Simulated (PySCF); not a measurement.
## A computed series [MF3(NH3)]−

Computed with PySCF 2.14.0, PBE0, def2-SVP on the ligands, density fitting, scalar-relativistic core potentials, no spin-orbit coupling, vacuum. Each member is relaxed from one template within its symmetry. Distances are means of the shortest metal–ligand contacts, charges and spins Mulliken's; removal energies are rigid, with the ligand's formal charge and no counterpoise, so too large; for an anion taken off a cation in vacuum most of it is the attraction of opposite charges, and multiply charged cations can part far more cheaply with an electron moved from ligand to metal. lcecp potentials hold a fixed number of 4f electrons in the core, out of states, spins and gaps.

| metal | basis on the metal | point group | M–F (Å) | M–NH3 (Å) | charge on M (e) | removal of one F (eV) | strongest infrared band, degenerate modes summed (cm⁻¹) | unstable modes (below −25 cm⁻¹) |
| --- | --- | --- | --- | --- | --- | --- | --- | --- |
| Ra | CRENBL with ECP78 | C3v | 2.437 | 2.999 | 0.78 | 4.33 | 365 | 0 |

Problem. Order these by the M–F distance, lowest first.
A. Nd, lcecp-0-SVP with ECP50
B. La, lcecp-0-SVP with ECP47
C. Eu, lcecp-0-SVP with ECP53
D. Yb, lcecp-0-SVP with ECP60
E. Dy, lcecp-0-SVP with ECP56

Solution. D (2.177), E (2.208), C (2.239), A (2.275), B (2.321).

Problem. What else do they give?

Solution. 
| metal | basis on the metal | point group | M–F (Å) | M–NH3 (Å) | charge on M (e) | removal of one F (eV) | strongest infrared band, degenerate modes summed (cm⁻¹) | unstable modes (below −25 cm⁻¹) |
| --- | --- | --- | --- | --- | --- | --- | --- | --- |
| La | lcecp-0-SVP with ECP47 | C3v | 2.321 | 2.895 | 0.68 | 4.48 | 389 | 0 |
| Nd | lcecp-0-SVP with ECP50 | C3v | 2.275 | 2.814 | 0.65 | 4.58 | 396 | 0 |
| Eu | lcecp-0-SVP with ECP53 | C3v | 2.239 | 2.754 | 0.64 | 4.69 | 405 | 0 |
| Dy | lcecp-0-SVP with ECP56 | C3v | 2.208 | 2.698 | 0.63 | 4.77 | 407 | 0 |
| Yb | lcecp-0-SVP with ECP60 | C3v | 2.177 | 2.635 | 0.64 | 4.86 | 413 | 0 |

From La to Yb the M–F distance shrinks by 0.14 Å, the lanthanide contraction, and the energy to remove one F rises by 0.38 eV.

One start shape was tried for each, so a minimum needn't be the lowest isomer. Oxidation states forced by the potential, rare, strongly oxidising or of another configuration in reality: [LaF3(NH3)]−, [NdF3(NH3)]−, [DyF3(NH3)]−.

Cost: 24 timed runs behind this (inputs of 8 atoms) took 1.1 s to 3.7 min of wall time each (median 45 s), on 2 threads of various Arm Neoverse and Intel Xeon processors. The hosts were shared with other jobs.
